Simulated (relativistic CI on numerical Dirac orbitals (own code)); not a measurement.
# One change at a time: No⁷⁹⁺

Base calculation: Dirac-Coulomb-Breit CI, orbitals from a KLI potential per configuration, model QED (radiative potential, 1s self-energy scaled to tabulated hydrogen-like ionisation energies), unscaled Slater integrals.

CI space (outside the closed core [Ne]): 3s²3p⁶3d⁵, 3s²3p⁵3d⁶, 3s²3p⁴3d⁷, 3s3p⁶3d⁶, 3p⁶3d⁷, 3s3p⁵3d⁷, 3s²3p⁶3d⁴4s, 3s²3p⁶3d⁴4p, 3s²3p⁴3d⁶4s, 3s²3p⁶3d⁴4d, 3s²3p⁵3d⁵4s, 3s²3p⁶3d⁴4f, 3s²3p⁴3d⁶4p, 3s²3p⁵3d⁵4p, 3s²3p⁶3d³4s², 3s3p⁵3d⁶4s, 3s²3p⁶3d³4s4p, 3s3p⁵3d⁶4p, 3s3p⁶3d⁵4s, 3s²3p⁵3d⁴4s². Levels of other configurations are missing.

Variants: (1) P86 correlation estimate; (2) Breit term removed; (3) only the first configuration. Shifts of the energy above 3s²3p⁶3d⁵ ²D5/2, in eV, for the lowest level and the first level of each name with at least 55 % of one term (blank where a level changes its place among those of its configuration and J or its character, or is not in the variant):

```csv
Level,Base,Δ(1),Δ(2),Δ(3)
3s²3p⁶3d⁵ ²D5/2,0.00,0.00,0.00,0.00
3s²3p⁶3d⁵ ²D3/2,374.69,0.00,+4.23,+0.68
3s²3p⁶3d⁵ ⁴G9/2,636.15,0.00,+15.70,-2.23
3s²3p⁶3d⁵ ²I13/2,637.82,0.00,+21.53,-3.02
3s²3p⁶3d⁵ ⁴D1/2,647.59,0.00,+9.97,-1.26
3s²3p⁶3d⁵ ²G7/2,659.23,0.00,+15.57,-1.44
3s²3p⁶3d⁵ ⁴F5/2,664.92,0.00,+10.82,-0.78
3s²3p⁶3d⁵ ²P3/2,712.40,0.00,+10.17,+0.12
3s²3p⁵3d⁶ ⁴H°13/2,1109.88,+0.43,+22.00,
3s²3p⁵3d⁶ ⁴I°15/2,1120.26,+0.43,+25.11,
```

At this charge energies of transitions that change n are usually good to better than 1 %, and those within a shell (Δn = 0) to a few per cent.

Ionisation energy from the two ground configurations alone: base 10661.3 eV; P86 correlation estimate 10663.5 eV; Breit term removed 10668.6 eV. The NIST ASD value (theoretical) is 10660 eV.

LS names give the leading component of a level, which can be under half, so a name can repeat, a term be missing and a line seem to break the LS rules.

Run times: 4 timed runs behind this needed 0.09 to 19 s of wall time each, on one thread (processor not recorded).
